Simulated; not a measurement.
Results of a calculation; reference values are marked as such.
Ionisation ladder of polonium, from Po44+ to Po65+. Each ion is in the ground configuration listed by NIST, and IE = E(next ion) - E(this ion). Level of theory: scalar-relativistic Kohn-Sham, PBE, spin-polarised, spherical densities, finite nucleus; open shells are filled with parallel spins first (spin-orbit coupling, left out, can overturn this in heavy ions); Fermi nuclear charge, rms radius 5.5628 fm (a radial shooting solver on a logarithmic mesh with Libxc functionals).

| species | configuration | E (hartree) | IE, Delta-SCF (eV) | IE, NIST (eV) | kind | error (eV) |
|---|---|---|---|---|---|---|
| Po44+ | [Kr] 4d4 | -20904.5072 | 2268.2 | 2281 | theory | -12.8 |
| Po45+ | [Kr] 4d3 | -20821.1510 | 2332.7 | 2345 | theory | -12.3 |
| Po46+ | [Kr] 4d2 | -20735.4248 | 2397.5 | 2414 | theory | -16.5 |
| Po47+ | [Kr] 4d1 | -20647.3169 | 2462.6 | 2480 | theory | -17.4 |
| Po48+ | [Kr] | -20556.8188 | 2794.7 | 2740 | theory | +54.7 |
| Po49+ | [Ar] 3d10 4s2 4p5 | -20454.1139 | 2858.6 | 2803 | theory | +55.6 |
| Po50+ | [Ar] 3d10 4s2 4p4 | -20349.0626 | 2921.7 | 2873 | theory | +48.7 |
| Po51+ | [Ar] 3d10 4s2 4p3 | -20241.6905 | 3003.6 | 2938 | theory | +65.6 |
| Po52+ | [Ar] 3d10 4s2 4p2 | -20131.3093 | 3068.8 | 3194 | theory | -125.2 |
| Po53+ | [Ar] 3d10 4s2 4p1 | -20018.5316 | 3133.3 | 3268 | theory | -134.7 |
| Po54+ | [Ar] 3d10 4s2 | -19903.3849 | 3467.6 | 3450 | theory | +17.6 |
| Po55+ | [Ar] 3d10 4s1 | -19775.9531 | 3541.6 | 3524 | semi-emp. | +17.4 |
| Po56+ | [Ar] 3d10 | -19645.8013 | 5838.0 | 5785 | theory | +53.0 |
| Po57+ | [Ar] 3d9 | -19431.2585 | 5988.1 | 5930 | theory | +58.1 |
| Po58+ | [Ar] 3d8 | -19211.2016 | 6139.0 | 6084 | theory | +55.0 |
| Po59+ | [Ar] 3d7 | -18985.5970 | 6290.7 | 6248 | theory | +42.7 |
| Po60+ | [Ar] 3d6 | -18754.4171 | 6442.9 | 6405 | theory | +37.9 |
| Po61+ | [Ar] 3d5 | -18517.6433 | 6639.9 | 6557 | theory | +82.9 |
| Po62+ | [Ar] 3d4 | -18273.6326 | 6798.0 | 6856 | theory | -58.0 |
| Po63+ | [Ar] 3d3 | -18023.8111 | 6957.0 | 7015 | theory | -58.0 |
| Po64+ | [Ar] 3d2 | -17768.1465 | 7116.7 | 7191 | theory | -74.3 |
| Po65+ | [Ar] 3d1 | -17506.6132 | 7276.8 | 7350 | theory | -73.2 |

Reference values: NIST Atomic Spectra Database (exp. = measured, semi-emp. = semi-empirical, theory = theoretical value adopted there). Errors are taken from the NIST values before rounding. The ionisation energy per charge of the ion left behind rises most, in proportion, at Po56+ ([Ar] 3d10), from 63.243 to 102.42 eV. Open shells are spherical and high-spin; term and fine-structure splittings are not resolved. Spin-orbit splitting is averaged out at the scalar-relativistic level.

Time and hardware: 23 timed runs behind this took 0.11 to 0.19 s of wall time each (median 0.15 s), on one thread (processor not recorded).
